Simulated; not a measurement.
MgEt2 (C4H10Mg). The state is a singlet with charge 0. Geometry PBE-D4/def2-SVP; atoms count from 1.

| atom | x (Å) | y (Å) | z (Å) |
| --- | --- | --- | --- |
| C1 | 0.2527 | 2.0183 | 0.6270 |
| C2 | -0.5745 | 2.4591 | 1.8492 |
| C3 | -0.2475 | -2.0238 | -0.6211 |
| C4 | 0.5698 | -2.4546 | -1.8537 |
| Mg5 | 0.0025 | -0.0035 | 0.0056 |
| H6 | 0.0211 | 2.6770 | -0.2422 |
| H7 | 1.3368 | 2.1874 | 0.8249 |
| H8 | -0.4056 | 3.5246 | 2.1288 |
| H9 | -1.6682 | 2.3530 | 1.6795 |
| H10 | -0.3401 | 1.8600 | 2.7561 |
| H11 | -1.3328 | -2.1951 | -0.8099 |
| H12 | -0.0056 | -2.6868 | 0.2420 |
| H13 | 0.4007 | -3.5186 | -2.1388 |
| H14 | 0.3260 | -1.8500 | -2.7544 |
| H15 | 1.6647 | -2.3471 | -1.6929 |

Another isomer (singlet) lies 0.28 eV lower at PBE0-D4/def2-TZVP; other spin states weren't run for this one.

Question: Estimate the Mulliken populations from the PBE0/def2-TZVP orbitals of the program.

Answer: 
```csv
atom,charge (e)
C1,-0.59
C2,-0.37
C3,-0.59
C4,-0.37
Mg5,0.71
H6,0.13
H7,0.13
H8,0.12
H9,0.11
H10,0.11
H11,0.13
H12,0.13
H13,0.12
H14,0.11
H15,0.11
```
Mulliken values depend strongly on the basis.

Question: And the Mayer bond orders between heavy atoms (over 0.3)?

Answer: C1–C2 0.98 (1.54 Å); C1–Mg5 0.79 (2.13 Å); C3–C4 0.98 (1.54 Å); C3–Mg5 0.79 (2.13 Å).
